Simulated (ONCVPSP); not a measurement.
## Building the ONCV potential for indium (PBE, fully relativistic).

```json
{"Element": "indium", "Generator": "ONCVPSP 4.0.1", "Type": "optimised norm-conserving Vanderbilt (ONCV)", "Functional": "PBE", "Relativity": "fully relativistic", "Frozen core": "[Kr]", "Valence charge": "13", "Reference configuration": "4d10 5s2 (charge +1)", "Partial waves": "5s: rc 2.15 bohr, ncon 4, nbas 8, qcut 2.5 1/bohr, 2 projectors, debl 2.8 Ha; p scattering state at 0.15 Ha: rc 2.35 bohr, ncon 4, nbas 7, qcut 2.9 1/bohr, 1 projector; 4d: rc 1.25 bohr, ncon 4, nbas 8, qcut 14.3 1/bohr, local; f scattering state at 0.39 Ha: rc 1.75 bohr, ncon 4, nbas 7, qcut 7 1/bohr, 2 projectors, debl 3.3 Ha", "Local potential": "the d channel", "Core correction": "none"}
```

Open shells are filled in proportion to 2j + 1.

In the p channel the program set the typed energies aside and used 0.050 Ha (j = l + 1/2; the other j can differ).

All-electron outer shells of the reference configuration (PBE, scalar-relativistic, ld1.x):

```
shell  level (eV)  outermost node (bohr)  outermost maximum (bohr)
   4p      -85.60                   0.42                      0.82
   4d      -26.07                   0.40                      0.94
   5s      -14.92                   1.02                      2.11
```

Calculated quality:

```json
{"Cutoffs needed": "47 Ha and 58 Ha (the cutoffs (Ha) at which the residual kinetic energy of the hardest occupied pseudo-wave falls to 1 and 0.1 mHa per electron)", "Ghost test": "ghosts flagged at negative energy: s at -98.0 eV, p3/2 at -64.2 eV, p1/2 at -65.3 eV; no localised positive-energy state flagged; a true bound ghost makes a file unfit for plane-wave use", "Largest excitation error": "+66 meV (all-electron minus pseudo) for 4d10 5s0, out of 4 test configurations"}
```

Note: ghosts flagged at negative energy: s at -98.0 eV, p3/2 at -64.2 eV, p1/2 at -65.3 eV; no localised positive-energy state flagged. A true bound ghost makes a file unfit for plane-wave use. The potential misses its own reference levels by up to 0.5 eV.

Generation and tests took about 5.9 s on one core of a shared server CPU.
